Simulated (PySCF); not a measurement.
A PySCF script (with the pyscf-properties extension) for the NMR shieldings of SMILES n1c2ccccc2n[se]1, C₆H₄N₂Se, on a GFN2-xTB geometry:

```python
import basis_set_exchange as bse
import numpy as np
from pyscf import gto, dft
from pyscf.prop import nmr

atoms = """
C    -1.507199   -0.696126    0.012358
C    -1.496022    0.715182   -0.077169
C    -0.330056    1.422317   -0.096918
C     0.888155    0.715113   -0.028404
N     2.101456    1.256591   -0.038072
Se    3.291182   -0.021530    0.063785
N     2.081465   -1.283793    0.118204
C     0.876880   -0.726192    0.060587
C    -0.352063   -1.417722    0.081640
H    -2.459885   -1.204563    0.026430
H    -2.440308    1.236407   -0.130029
H    -0.309729    2.498551   -0.162309
H    -0.348264   -2.493748    0.152170
"""
names = dict.fromkeys(["C", "N", "Se", "H"], "pcSseg-1")
basis = {el: gto.basis.parse(bse.get_basis(n, elements=[el], fmt="nwchem")) for el, n in names.items()}
mol = gto.M(atom=atoms, basis=basis, charge=0, verbose=0)
mf = dft.RKS(mol, xc="PBE0")
mf.grids.level = 2
mf.grids.alignment = dft.numint.BLKSIZE   # the property module wants whole blocks of grid points
mf.conv_tol = 1e-9
mf.kernel()

calc = nmr.RKS(mf)   # GIAO
C = mf.mo_coeff
Co = C[:, mf.mo_occ > 0]
resp = mf.gen_response(singlet=True, hermi=2)
def vind(x):   # induced exchange potential for any number of trial vectors
    d = np.einsum("pi,xij,qj->xpq", C, 2 * x.reshape(-1, C.shape[1], Co.shape[1]), Co, optimize=True)
    return np.einsum("xpq,pi,qj->xij", resp(d - d.transpose(0, 2, 1)), C, Co, optimize=True).ravel()
mo1, _ = nmr.rhf.solve_mo1(calc, with_cphf=vind)
sigma = calc.kernel(mo1)
for i, s in enumerate(sigma):   # ppm
    w = np.linalg.eigvalsh((s + s.T) / 2)
    print("%2d %-2s iso %8.1f  s11 %8.1f  s22 %8.1f  s33 %8.1f" % (i, mol.atom_pure_symbol(i), w.mean(), *w))
```

Question: Give the expected output.

Answer: 
```
 0 C  iso     52.1  s11    -63.9  s22     47.1  s33    173.0
 1 C  iso     52.0  s11    -63.9  s22     47.0  s33    173.0
 2 C  iso     58.3  s11    -38.0  s22     47.9  s33    164.9
 3 C  iso     25.5  s11    -45.8  s22     -2.4  s33    124.6
 4 N  iso   -165.0  s11   -505.5  s22   -178.5  s33    188.9
 5 Se iso    395.4  s11   -170.4  s22    618.9  s33    737.7
 6 N  iso   -165.1  s11   -505.6  s22   -178.6  s33    188.9
 7 C  iso     25.5  s11    -45.8  s22     -2.4  s33    124.6
 8 C  iso     58.2  s11    -38.0  s22     47.8  s33    164.9
 9 H  iso     23.8  s11     20.2  s22     24.2  s33     27.0
10 H  iso     23.8  s11     20.2  s22     24.2  s33     27.0
11 H  iso     23.3  s11     18.4  s22     24.0  s33     27.5
12 H  iso     23.3  s11     18.4  s22     24.0  s33     27.5
```

These numbers come from an equivalent density-fitted implementation of the same equations, which agrees with the script to about 0.01 ppm for H and up to a few tenths of a ppm for heavy atoms, so last digits may differ.

Relativistic effects, spin–orbit coupling among them, are left out; they matter for Se and for the light atoms bonded to it.

Size and cost of the density-fitted run: 197 basis functions, 50 s wall time on 1 thread of an Intel Xeon Platinum 8488C, shared host; peak memory 0.86 GiB.
